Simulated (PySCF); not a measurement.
H6AlAs (SMILES [AlH3].[AsH3]), singlet, at a GFN2-xTB geometry (such geometries of metal compounds can be far from the true shape).

PySCF was given this input:
```python
from pyscf import gto, scf, dft

mol = gto.M(
    atom='''
Al   -0.81156091   -0.50610796    1.53892567
H     0.44969866   -0.87952336    2.39388342
H    -1.48161360    0.89311958    1.77413553
H    -1.61954447   -1.66697626    0.85945575
As    0.29513900    0.23526029   -0.70297572
H     1.02193119   -1.03518177   -0.38601553
H     1.12849290    0.94267989    0.32064163
H     1.31174014    0.56169571   -1.76993562
''',
    basis='sto-3g',
    verbose=4,
    max_memory=1800,
)

mf = dft.RKS(mol)
mf.xc = 'b3lyp'
mf = mf.density_fit(auxbasis='def2-universal-jkfit')
mf.kernel()
```

Problem. Estimate the total energy that DF-B3LYP/STO-3G run with PySCF returns for this input.

Solution. -2453.6425 Eh

Problem. Predict the HOMO energy from DF-B3LYP/STO-3G.

Solution. -4.93 eV

Problem. What is the computed nuclear repulsion energy (DF-B3LYP/STO-3G)?

Solution. 161.0511 Eh
